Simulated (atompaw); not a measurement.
Scattering properties, PAW (atompaw) potential for Am (Z = 95)

americium (Am), PAW, made with atompaw 4.2.0.5 (PBE, non-relativistic). Core [Xe] 4f14 5d10, reference 5f7 6s2 6p6 6d0 7s1.5 7p0.5. Waves: 6s (bound): rc 2.55 bohr; 7s (bound): rc 3.00 bohr; 6p (bound): rc 2.45 bohr; 7p (bound): rc 3.00 bohr; 6d (bound, empty): rc 3.00 bohr; 6d channel at 0.15 Ry: rc 3.00 bohr; 5f (bound): rc 1.15 bohr; 5f channel at -0.2 Ry: rc 1.15 bohr. Local part: vpsmatchnc scheme with l = 4 at 0 Ry, radius 2.00 bohr. Core correction: smooth core density matched at 1.85 bohr. Augmentation charge: sinc compensation charge, radius 2.95 bohr; PAW radius 3.00 bohr; waves and projectors: custom polynom2 7 10 vanderbiltortho.

The phase is arctan(r·u′/u) with u = r·R(r), unwrapped; energies in Ry, scanned from -5 to 5 Ry. A pole is an energy at which the radial function vanishes at the test radius. The pseudo phase is shifted by a multiple of π to meet the all-electron one at the reference energy, and phase errors are pseudo minus all-electron; the curves can meet again beyond the range given. Levels narrower than the energy grid can be missing from the lists of poles.

```
channel  radius (bohr)  reference energy (Ry)  poles, all-electron       poles, pseudo  unbroken range about the reference energy with phases within 0.05 rad  phase error 1 Ry above the reference energy (rad)
      s           3.01                  -0.26          -2.54, 3.33         -2.54, 1.39                                                              below 0.2                                             -0.294
      p           3.01                  -0.12          -1.34, 4.41  -4.98, -1.35, 2.14                                                            -4.8 to 0.7                                             -0.142
      d           3.01                  -0.22                 0.70                0.70                                                              below 2.6                                             +0.001
      f           3.01                  -0.72          -0.67, 3.55         -0.67, 3.56                                                        the whole range                                             +0.000
```

An occupied level of the Bessel-basis test differs from the generator's by 0.32 Ry, so cutoffs were not judged. Note: ghost states, extra bound levels that the all-electron valence spectrum of the same l lacks: s at -188.8 eV, p at -68.3 eV (other channels not judged).

Phases in the s channel:

```csv
E (Ry),all-electron,pseudo
-5.00,1.398,1.394
-4.52,1.383,1.379
-4.04,1.362,1.357
-3.56,1.326,1.319
-3.08,1.208,1.199
-2.60,-1.502,-1.503
-2.12,-1.730,-1.734
-1.64,-1.797,-1.801
-1.16,-1.862,-1.866
-0.68,-1.958,-1.960
-0.20,-2.145,-2.145
0.28,-2.664,-2.724
0.76,-3.773,-4.069
1.24,-4.313,-4.612
1.72,-4.505,-4.965
2.20,-4.599,-6.168
2.68,-4.657,-7.363
3.16,-4.699,-7.599
3.64,-4.734,-7.695
4.12,-4.765,-7.750
4.60,-4.798,-7.789
```

The phases are scanned on a grid, which can step over a narrow ghost, so a range of agreement may be shorter than given.

Timing: the atompaw run behind this took 1.4 s (wall time) on one thread (processor not recorded).
